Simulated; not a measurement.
Reactions of CH₆BPSiZn, SMILES `PB1C[SiH]1[ZnH]`.

Program: an electronic-structure code. Geometries: PBE0-D4/def2-TZVP. ΔE: electronic, gas phase. CBS: MP2 limit from def2 TZ/QZ plus the TZ coupled-cluster correction, frozen cores. This one scheme is used for every species, atoms too. For atomizations the MP2-based limit and the directly extrapolated one differ by several kJ/mol either way, and by 10 to 25 for some Ge, Se and Sn compounds, so smaller differences from it don't rank the levels. Functionals use def2-TZVPP. No spin–orbit coupling; open shells (•) take unrestricted orbitals. Spin–orbit coupling would lower the free atoms: a little for B, C, Si. Bonds to Ga, Ge, Zn are less sure, by a few kJ/mol each and by 10 to 20 or more in all where they break to atoms, as the def2 sets lack core-valence functions. Scalar relativity is left out up to krypton. Each species was taken in one conformer, which may not be the lowest. Close contacts that the SMILES don't draw, and that count in the energies: Zn···S 2.78 Å in `SC[O][ZnH]`.

```
                                                                      reaction  ωB97X-V (kJ/mol)  ωB97M-V (kJ/mol)  CCSD(T)/CBS(def2) (kJ/mol)
                      `PB1C[SiH]1[ZnH]` + `OCS` → `PB1C[SiH2]1` + `SC[O][ZnH]`               -34               -32                         -34
           `PB1C[SiH]1[ZnH]` + `C[SiH2]N` → `C[SiH2][NH][ZnH]` + `PB1C[SiH2]1`                 3                 6                           3
          `PB1C[SiH]1[ZnH]` + `CN[SiH3]` → `C[N]([SiH3])[ZnH]` + `PB1C[SiH2]1`                14                16                          12
                             `PB1C[SiH]1[ZnH]` + H₂ → `PB1C[SiH2]1` + `[ZnH2]`                21                23                          32
              `PB1C[SiH]1[ZnH]` + `FC[SiH3]` → `FC[SiH2][ZnH]` + `PB1C[SiH2]1`                20                20                          25
           `PB1C[SiH]1[ZnH]` + `[OH][GeH3]` → `[ZnH][O][GeH3]` + `PB1C[SiH2]1`               -22               -17                         -21
                     `PB1C[SiH]1[ZnH]` → B• + C• + 6 H• + P• + Si• + Zn (atom)              3303              3282                        3238
`PB1C[SiH]1[ZnH]` + `[SiH3]N[SiH3]` → `[SiH3][N]([SiH3])[ZnH]` + `PB1C[SiH2]1`                -5                -3                          -7
           `PB1C[SiH]1[ZnH]` + `[SH][GaH2]` → `[ZnH][S][GaH2]` + `PB1C[SiH2]1`               -63               -62                         -66
```

Largest T1 diagnostic: 0.017, for Zn (atom).

Wall times of runs on species here (2 to 11 atoms): PBE0-D4/def2-TZVPP single point (18 runs), 0.05 to 7.5 s each on 2 to 4 threads; wB97X-V/def2-TZVPP single point (18 runs), 0.15 to 20 s each on 2 to 4 threads; B97M-V/def2-TZVPP single point (18 runs), 0.15 to 25 s each on 2 to 4 threads; CCSD(T)/def2-TZVPP single point (9 runs), 0.1 s to 2.8 min each on 2 to 4 threads, plus one NVIDIA H100 GPU for one of the runs; PBE0-D4/def2-TZVP relaxation (18 runs), 0.15 to 97 s each on 2 to 4 threads; PBE0-D4/def2-TZVP vibrational analysis (18 runs), 0.15 s to 4.9 min each on 2 to 4 threads. They ran on various Arm Neoverse and Intel Xeon processors (where recorded). Some hosts and some GPUs were shared with other jobs. The program was a development build.
